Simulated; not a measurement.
Someone proposes this structure and relaxes it. Zn(Me) (intended: SMILES [CH3][Zn]), positions of Zn1 and C2 exchanged.

```xyz
5

Zn     0.1507     0.1086     0.1311
C     -1.3813    -0.8557    -1.1205
H      0.6726    -0.6878     0.6519
H     -0.2846     0.7940     0.8498
H      0.8426     0.6409    -0.5124
```
Charge 0, spin multiplicity 2.

The numbers are results of PBE-D3(BJ)/def2-TZVP, unrestricted, not measurements.

After 18 energy evaluations the energy has fallen by 406.0 kcal/mol and it rearranges. Against the start: No longer counted as bonds: Zn1–H3 (1.09 → 2.68 Å), Zn1–H5 (1.08 → 2.68 Å). Newly counted as bonds: C2–H3 (2.72 → 1.10 Å), C2–H5 (2.75 → 1.10 Å). The end point (C2v): minimum.

Final geometry:
Distances (Å): Zn1–C2 1.908, Zn1–H4 1.538, C2–H3 1.096, C2–H5 1.096; angles (°): C2–Zn1–H4 180.0, Zn1–C2–H3 123.8, Zn1–C2–H5 123.7, H3–C2–H5 112.5.

Another start of this set ends 27.0 kcal/mol lower at this level (the intended structure, SMILES [CH3][Zn]; C3v). At the end point <S²> = 0.75. The multiplicity was held at 2; other spin states were not compared, and one may lie lower. Bonds are judged by distance (1.2 times the sum of covalent radii, 1.32 for bridging hydrogen, 1.5 where pieces are held stiffly; atoms across a flat four-ring of two O, N, S or halogen bridges, and doubly bridged s-block atoms, are not joined).
